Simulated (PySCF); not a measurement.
Intended: H3Sb, triplet, at a GFN2-xTB geometry (a higher spin typed on purpose: for a closed-shell molecule this is an excited state) (core potentials on Sb), PySCF with CASSCF(4,6)/def2-SVP.

PySCF was given this input:
```python
from pyscf import gto, scf, mcscf
import numpy

mol = gto.Mole()
mol.atom = '''
    Sb   -0.03078227    0.00518080    0.00393776
    H    -0.34944620   -1.91769890    0.03758245
    H     0.28914885    1.92784723   -0.02986903
    H     1.63019336   -0.27436927   -0.20853926
'''
mol.basis = 'def2-svp'
mol.ecp = {'Sb': 'def2-svp'}
mol.spin = 2
mol.verbose = 4
mol.build()

mf = scf.ROHF(mol)
mf.kernel()
mc = mcscf.CASSCF(mf, 6, 4)
mc.fix_spin_(ss=2.0)
mc.max_cycle_macro = 1
mc.kernel()
occ = numpy.linalg.eigvalsh(mc.fcisolver.make_rdm1(mc.ci, mc.ncas, mc.nelecas))[::-1]
ss = mc.fcisolver.spin_square(mc.ci, mc.ncas, mc.nelecas)[0]
print('natural occupations', occ.round(4), ' <S^2>', round(ss, 4))
```

What the program printed (banner, timings and long lists left out):

```
CAS (3e+1e, 6o), ncore = 11, nvir = 24
max_cycle_macro = 1
max_cycle_micro = 4
conv_tol = 1e-07
conv_tol_grad = None
orbital rotation max_stepsize = 0.02
orbital rotation threshold for CI restart = 0.01
augmented hessian ah_max_cycle = 30
augmented hessian ah_conv_tol = 1e-12
augmented hessian ah_linear dependence = 1e-14
augmented hessian ah_level shift = 1e-08
augmented hessian ah_start_tol = 2.5
augmented hessian ah_start_cycle = 3
augmented hessian ah_grad_trust_region = 3
kf_trust_region = 3
kf_interval = 4
ci_response_space = 4
ci_grad_trust_region = 3
with_dep4 0
natorb = False
canonicalization = True
sorting_mo_energy = False
ao2mo_level = 2
internal_rotation = False
******** <class 'pyscf.fci.addons.SpinPenaltyFCISolver'> ********
max. cycles = 50
conv_tol = 1e-08
davidson only = True
linear dependence = 1e-12
level shift = 0.001
max iter space = 12
nroots = 1
pspace_size = 400
spin = None
CASCI E = -240.873369360824  S^2 = 2.0000000
Set conv_tol_grad to 0.000316228
macro iter   1 ( 21 JK    4 micro), CASSCF E = -240.883366373025  dE = -9.99701220e-03  S^2 = 2.0000000
               |grad[o]|=0.0176  |grad[c]|=0.0144  |ddm|=0.0383  |maxRot[o]|=0.309
1-step CASSCF not converged,   1 macro ( 21 JK   4 micro) steps
CASSCF canonicalization
Density matrix diagonal elements [1.96268182e+00 1.00000000e+00 9.99502216e-01 3.61938571e-02
 1.16605471e-03 4.56055238e-04]
CASSCF energy = -240.883366373025
CASCI E = -240.883366373025  E(CI) = -3.27799067564683  S^2 = 2.0000000
natural occupations [1.9627e+00 1.0000e+00 9.9950e-01 3.6400e-02 1.2000e-03 2.0000e-04]  <S^2> 2.0
```

What went wrong, and how is it mended?

max_cycle_macro is too small. The run doesn't converge: `1-step CASSCF not converged,   1 macro ( 21 JK   4 micro) steps`. Mend: leave the default.
```diff
 mc.fix_spin_(ss=2.0)
-mc.max_cycle_macro = 1
 mc.kernel()
```
The mended run converges to -240.89208 Eh.
